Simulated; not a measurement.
Results of a calculation; reference values are marked as such.
All-electron atom: Ac2+ in [Rn] 7s1 (the NIST ground configuration). Level of theory: scalar-relativistic Kohn-Sham, LDA (Slater exchange, VWN5 correlation), spin-polarised, spherical densities, finite nucleus; open shells are filled with parallel spins first (spin-orbit coupling, left out, can overturn this in heavy ions); Fermi nuclear charge, rms radius 5.6697 fm; hard spherical wall at 5 bohr (a radial shooting solver on a logarithmic mesh with Libxc functionals).

Radial electron density D(r) = 4 pi r^2 rho(r):

```
   r/bohr * D(r) (the largest magnitude, 173, reaches the edge; | marks zero)
0.0005651 |  *
0.0007537 |   *
 0.001005 |     *
 0.001341 |        *
 0.001788 |           *
 0.002385 |                *
 0.003181 |                      *
 0.004243 |                             *
 0.005704 |                                   *
 0.007608 |                                       *
  0.01015 |                                       *
  0.01353 |                                     *
  0.01805 |                                   *
  0.02408 |                                      *
  0.03211 |                                               *
  0.04283 |                                                      *
  0.05712 |                                                  *
  0.07619 |                                           *
   0.1016 |                                                *
   0.1355 |                                                  *
   0.1808 |                                    *
   0.2411 |                               *
   0.3216 |                                    *
   0.4289 |                       *
   0.5766 |            *
   0.7691 |         *
    1.026 |     *
    1.368 |  *
    1.825 | *
    2.434 |*
    3.246 *
    4.329 *
```

D(r) has 4 maxima, at r = 0.00914, 0.0442, 0.123, 0.309 bohr, and minima at 0.0182, 0.0787, 0.221 bohr, inside which lie 1.85, 10.91, 30.17 electrons.

The calculation behind this took 0.37 s of wall time on one thread (processor not recorded).
